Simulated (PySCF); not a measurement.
**Computed properties of C6H8, SMILES C1=CCCC=C1**

C₆H₈, SMILES C1=CCCC=C1. Coordinates come from a ωB97X-D3(BJ)/def2-SVP optimisation. Other conformers were not sampled. All values are computed for the isolated molecule unless a solvent is named; none is compared with measurement here.

**Structure.** The optimised structure has C2 symmetry. All 36 harmonic modes at ωB97X-D3(BJ)/def2-SVP (PySCF) are real, so it is a minimum. With heavy atoms numbered as in [CH:1]1=[CH:2][CH:3]=[CH:4][CH2:5][CH2:6]1, the shortest bond between them is C1–C2 at 1.342 Å and the longest C5–C6 at 1.532 Å.

**Vibrations.** The strongest infrared lines (harmonic, unscaled, degenerate partners summed) lie at 684 cm⁻¹ (57 km/mol, H 74 %, C 26 %), 3039 cm⁻¹ (41 km/mol, H 94 %), 3216 cm⁻¹ (30 km/mol, H 91 %, C 9 %). The softest mode is at 194 cm⁻¹ and the zero-point energy is 77.6 kcal/mol.

**Electronic structure.** HF/def2-TZVP (PySCF) places the frontier levels at -8.20 and 3.04 eV, a gap of 11.24 eV, and gives a dipole moment of 0.47 D and a mean polarisability of 66.2 bohr³.

**Excitations.** TDDFT-PBE0/def2-SVPD (PySCF) has S1 at 4.75 eV (261 nm, f = 0.116, bright); the most intense of the 10 singlets computed lies at 4.75 eV (f = 0.12). T1 (TDA) is at 2.82 eV. No vertical singlet excitation falls in the visible range (under 3.1 eV).

**NMR.** GIAO shifts at KT2/pcSseg-1 (PySCF) (non-relativistic, atoms alike by connectivity averaged): ¹³C from 28.2 to 126.3 ppm against TMS; ¹H from 2.5 to 6.2 ppm against TMS.
